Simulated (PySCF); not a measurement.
CH₃O₂, charge +1, singlet, geometry from GFN2-xTB.

Here is a job for PySCF.
```python
from pyscf import gto, scf, dft

mol = gto.Mole()
mol.atom = '''
    O    -0.99670430   -0.48679131   -0.02050171
    C     0.16260915    0.52937802   -0.00703074
    O     1.22437017    0.11575511    0.11238354
    H    -0.70362568   -1.42889272   -0.05203392
    H    -0.30185128    1.51257374   -0.07705403
    H    -1.79150481   -0.29165963   -0.56378237
'''
mol.basis = 'sto-3g'
mol.charge = 1
mol.verbose = 4
mol.build()

mf = dft.RKS(mol)
mf.xc = 'pbe'
mf.kernel()
```

Problem. Predict the HOMO-LUMO gap from PBE/STO-3G in PySCF.

Solution. 6.18 eV

Problem. Estimate the Mulliken (on the basis functions themselves) charges in atom order that PBE/STO-3G returns for this input.

Solution. O1 -0.18, C2 0.26, O3 -0.02, H4 0.37, H5 0.20, H6 0.37

Problem. What HOMO energy does PBE/STO-3G give?

Solution. -13.14 eV

Problem. What is the computed number of basis functions (PBE/STO-3G)?

Solution. 18

Problem. What is the computed total energy (PBE/STO-3G)?

Solution. -187.2982 Eh

Problem. Estimate the nuclear repulsion energy that PBE/STO-3G returns for this input.

Solution. 75.6051 Eh
